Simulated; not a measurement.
Reaction (substitution at a C–O bond): `BOC[SiH2]Cl` + HI → `Cl[SiH2]CI` + `BO`

Gas-phase electronic energies from the program, PBE0-D4/def2-TZVP geometries. CCSD(T)/CBS adds triple-zeta CCSD(T) − MP2 to the extrapolated MP2 energy (def2 sets, frozen cores). This one scheme is used for every species. Functionals use def2-TZVPP. B3LYP here is the variant with VWN-RPA as its local correlation; programs differ in this. Elements past krypton have def2 core potentials. For I outer-core shells are correlated without core-valence functions, which leaves a few kJ/mol of doubt a bond. Each species was taken in one conformer, which may not be the lowest.

```tsv
level	ΔE (kJ/mol)
PBE-D4	-54.9
PBE0	-54.1
B3LYP	-47.5
HF/def2-TZVPP	-45.0
SCS-MP2/def2-TZVPP	-62.9
HF/def2-QZVPP	-45.1
SCS-MP2/def2-QZVPP	-67.3
CCSD/CBS(def2)	-63.0
```

(1) What does CCSD(T)/CBS give? (Best estimate.)

Largest T1 diagnostic among the species: 0.014.

Results:

(1) The calculation gave: -65.4 kJ/mol. The listed levels differ from it by 10.5, 11.3, 17.9, 20.4, 2.5, 20.3, -1.9, 2.4 kJ/mol.

The D4 term adds −4.7 kJ/mol with B3LYP and −2.1 kJ/mol with PBE0; it sums over pairs of atoms, weighted by their polarisabilities, and B3LYP, whose exchange is more repulsive, gets the larger term. In def2-TZVPP, CCSD(T) changes the Hartree–Fock value by −12.2 kJ/mol (the triples alone add −2.5 kJ/mol) and MP2 changes it by −24.6 kJ/mol.

CCSD(T)/CBS has its own doubt, a few kJ/mol and more with outer-core shells, so smaller differences from it don't rank the levels.

Wall-clock times of runs on species here (2 to 11 atoms): PBE-D4/def2-TZVPP single point (4 runs), 0.4 to 2.1 s each; CCSD(T)/def2-TZVPP single point (4 runs), 0.8 s to 2.1 min each. They ran on 2 to 4 threads of Arm Neoverse V2 or Intel Xeon Platinum 8488C (where recorded). Some hosts were shared, so the times are rough. The program was a development build.
